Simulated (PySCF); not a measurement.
Species: C₃H₆ClOSi₂ (doublet state).
Structure used (GFN2-xTB), in Å, numbered top down from 1:
```xyz
13
C3H6ClOSi2 angstrom
C     -2.644    0.919    0.226
C     -2.022   -0.116    0.381
C     -1.294   -1.252    0.548
Si     0.436   -1.473   -0.114
Cl     1.505   -2.502    1.251
O      1.132   -0.040   -0.371
Si     1.720    1.443   -0.061
H     -3.195    1.801    0.093
H     -1.784   -2.074    1.052
H      0.529   -2.143   -1.405
H      2.881    1.280    0.812
H      0.660    2.213    0.587
H      2.071    1.945   -1.385
```

The hyperfine couplings belong to this conformer and change with its torsions.

The species is `C#C[CH][Si@H](Cl)O[SiH3]` [radical].

Theory: PySCF, UKS B3LYP, pcH-1 on C Cl H O Si, non-relativistic, mean-field spin-orbit, GIAO. Geometry: GFN2-xTB, one conformer, isolated molecule. Couplings are sensitive to structure, and on GFN2-xTB geometries they can be far from those on DFT ones. The SCF solution wasn't tested for stability.

Q: The isotropic 13C couplings are -60.9, +59.8, +44.5 MHz. Assign them to C1; C2; C3.

A: 
```json
{"site": "C1", "a_iso (MHz)": "+44.5", "ρ(0) (bohr⁻³)": "+0.0396", "position": "a main spin site", "distance from C3 (Å)": "2.58", "spin population": "+0.55", "largest |T| (MHz)": "80.0"}
{"site": "C2", "a_iso (MHz)": "-60.9", "ρ(0) (bohr⁻³)": "-0.0542", "position": "1 bond from C1", "distance from C3 (Å)": "1.36", "spin population": "-0.26", "largest |T| (MHz)": "21.6"}
{"site": "C3", "a_iso (MHz)": "+59.8", "ρ(0) (bohr⁻³)": "+0.0532", "position": "largest spin population", "distance from C3 (Å)": "0.00", "spin population": "+0.75", "largest |T| (MHz)": "111.4"}
```

Q: The isotropic 1H couplings, averaged over equivalent nuclei, are -48.4, -42.3, +27.3, +0.1 MHz. Assign them to H8; H9; H10; H11/H12/H13.

A: 
```
       site  a_iso (MHz)  ρ(0) (bohr⁻³)         position  distance from C3 (Å)  bound to  spin population there  largest |T| (MHz)
         H8        -42.3        -0.0095   1 bond from C1                  3.63        C1                  +0.55               22.1
         H9        -48.4        -0.0108   1 bond from C3                  1.08        C3                  +0.75               26.9
        H10        +27.3        +0.0061  2 bonds from C3                  2.82       Si4                   0.00                3.7
H11/H12/H13         +0.1         0.0000  4 bonds from C3                  4.63       Si7                   0.00                1.4
```

ρ(0) is the spin density at the nucleus and T the dipolar tensor; a_iso includes a spin–orbit part; entries for several nuclei are means. The largest Mulliken spin populations are on C3 (+0.75), C1 (+0.55) and C2 (-0.26). The angles at C3 add up to 359.9°, so it is planar; its axial dipolar tensor and the negative coupling of its proton fit spin in a p orbital normal to that plane. Main spin sites, with 60 % or more of the largest population: C1, C3; positions count bonds from the nearest.

β density exceeds α density at some nuclei, such as C2 (-0.0542), Si4 (-0.0430) and H9 (-0.0108), spin density in bohr⁻³. In a single determinant that takes different orbitals for the two spins, that is spin polarisation.

Nuclei that the bonding pattern makes equivalent are averaged, as if the motion that swaps them (rotation, inversion, ring flip) were fast.

Run time: the PySCF run behind this (13 atoms in its input) needed 89 s (wall time) on one thread of Arm Neoverse V1, with a peak memory of 1 GiB. The host was shared with other jobs.
